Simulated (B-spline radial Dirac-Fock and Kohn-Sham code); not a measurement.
# Am³⁹⁺: scattering cross sections and density moments

System: Am³⁹⁺, configuration [Kr] 4d10 4f10.

Calculated with a radial finite-basis atomic code, using configuration-average Dirac-Fock orbitals.

```
Sum of ⟨r⟩                          : 11.68 bohr
Sum of ⟨r²⟩                         : 3.571 bohr²
Sum of ⟨1/r⟩                        : 780.12 per bohr
Langevin diamagnetic susceptibility : -2.83 × 10⁻⁶ cm³/mol
Lamb shielding (α²/3)Σ⟨1/r⟩         : 13850 ppm
```

Coherent scattering is the Thomson cross section weighted by f₀², without anomalous dispersion; incoherent scattering is Klein-Nishina weighted by S. The Lamb formula is the non-relativistic shielding expression. Electron correlation is left out. A dash stands where the photon energy is too low for the approximation behind that column; near and below the binding energies the other columns are rough too.

```
hν (keV)  coherent (b)  incoherent (b)  incoherent per electron (b)
       5          1937               –                            –
  8.0478          1735               –                            –
      10          1586               –                            –
      30         567.4           11.85                        0.212
      50         288.1           16.51                        0.295
     100         97.78           20.06                        0.358
     200         29.94           19.64                        0.351
    1000         1.509           11.58                        0.207
```

Incoherent scattering overtakes coherent scattering between 200 and 1000 keV.
